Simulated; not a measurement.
All-electron atom: Am3+ in [Rn] 5f4 7p2 (not the ground configuration).

All-electron calculation, scalar-relativistic Kohn-Sham, LDA (Slater exchange, Perdew-Wang correlation), spin-unpolarised, spherical densities, point nucleus. Program: a radial shooting solver on a logarithmic mesh with Libxc functionals.

Energy parts (Ry):
total: -60745.2198
kinetic: 72578.4454
electron-nucleus: -154556.7355
Hartree: 22200.6314
exchange-correlation: -967.5611

Orbitals (lengths in bohr, moments of r in powers of bohr; <r^-3> diverges for s and p1/2):
| orbital | occ. | eigenvalue (Ry) | <r^-3> | <1/r> |
|---|---|---|---|---|
| 1s | 2 | -9232.542 | - | 130.6 |
| 2s | 2 | -1750.513 | - | 30.77 |
| 2p | 6 | -1436.956 | 54520 | 25.16 |
| 3s | 2 | -449.0794 | - | 11.30 |
| 3p | 6 | -362.7978 | 13390 | 9.734 |
| 3d | 10 | -291.9214 | 1443 | 8.998 |
| 4s | 2 | -119.0326 | - | 4.941 |
| 4p | 6 | -90.90209 | 3585 | 4.303 |
| 4d | 10 | -63.99158 | 354.4 | 3.887 |
| 4f | 14 | -35.92024 | 80.38 | 3.549 |
| 5s | 2 | -29.43060 | - | 2.261 |
| 5p | 6 | -20.53739 | 892.0 | 1.941 |
| 5d | 10 | -11.54426 | 73.53 | 1.627 |
| 5f | 4 | -3.28976 | 9.101 | 1.137 |
| 6s | 2 | -6.74229 | - | 0.9976 |
| 6p | 6 | -4.43945 | 167.0 | 0.8117 |
| 6d | 0 | -2.27549 | 9.430 | 0.5832 |
| 6f | 0 | -0.91373 | 0.6399 | 0.3094 |
| 7s | 0 | -2.09923 | - | 0.4412 |
| 7p | 2 | -1.53409 | 33.95 | 0.3590 |

The highest occupied level is 7p at -20.872 eV. The configuration is held as typed, so some empty levels lie below it. Summed over all electrons, <r^2> = 71.18 bohr^2, which gives a Langevin (diamagnetic) susceptibility term of -56.4 x 10^-6 cm^3/mol.

The run behind this took 0.28 s of wall time on one thread (processor not recorded).
